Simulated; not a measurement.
Species: Rg I. Configuration: [Hg] 5f14 6p5.5 6d10 7s1.5 (fractional occupations, a model configuration). Calculated with a radial shooting solver on a logarithmic mesh with Libxc functionals: Dirac Kohn-Sham, PBE, spin-unpolarised, spherical densities, point nucleus; open shells fill j = l - 1/2 first.

X-ray form factor f0, the Fourier transform of the density (f0(0) = 111):

| sin(theta)/lambda (1/angstrom) | f0 (electrons) |
|---|---|
| 0.05 | 109.585 |
| 0.1 | 105.818 |
| 0.15 | 100.728 |
| 0.2 | 95.232 |
| 0.25 | 89.861 |
| 0.3 | 84.832 |
| 0.4 | 75.929 |
| 0.5 | 68.377 |
| 0.6 | 61.929 |
| 0.8 | 51.696 |
| 1 | 44.215 |
| 1.25 | 37.486 |
| 1.5 | 32.449 |
| 2 | 24.651 |

Time and hardware: the run behind this took 0.25 s (wall time) on one thread (processor not recorded).
